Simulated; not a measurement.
Values are calculated unless marked as measured or tabulated.
How relativity changes the ionisation of the neptunium ion Np13+ ([Hg]) to Np14+ ([Xe] 4f14 5d10 6s1). Spin-unpolarised spherical Kohn-Sham, PBEsol, point nucleus unless stated (finite: rms radius 5.7436 fm), a radial shooting solver on a logarithmic mesh with Libxc functionals. A level marked "c x" has the speed of light scaled by that factor.

level,E(Np13+) (hartree),E(Np14+) (hartree),IE (eV),HOMO,<r> HOMO (bohr)
non-rel.,-26287.7054,-26279.8090,214.87,6s,1.388
scalar-rel.,-28717.9981,-28709.2342,238.48,6s,1.256
"scalar-rel., finite nucleus",-28698.9908,-28690.2329,238.31,6s,1.257
Dirac,-28829.8179,-28821.0619,238.26,6s1/2,1.258
"Dirac, finite nucleus",-28810.4220,-28801.6721,238.10,6s1/2,1.258
"Dirac, c x 1.25",-27747.0696,-27738.6832,228.20,6s1/2,1.310
"Dirac, c x 2",-26804.5820,-26796.5133,219.56,6s1/2,1.359
"Dirac, c x 100",-26287.9011,-26280.0046,214.88,6s1/2,1.388

NIST Atomic Spectra Database: 233 eV (theoretical). The relativistic part of the total energy of Np13+ is -2523 hartree (Dirac, finite nucleus), 9.6 % of the non-relativistic value. Spin polarisation and multiplet splitting of open shells are left out at every level.

Beside tabulated values, note that relativity, absent from the non-relativistic runs, is large for the heavy elements, and spin-unpolarised runs miss the spin-polarisation part of the exchange energy of open shells, and scalar-relativistic runs lack spin-orbit coupling.

Cost: 16 timed runs behind this took 0.12 to 0.19 s of wall time each (median 0.17 s), on one thread (processor not recorded).
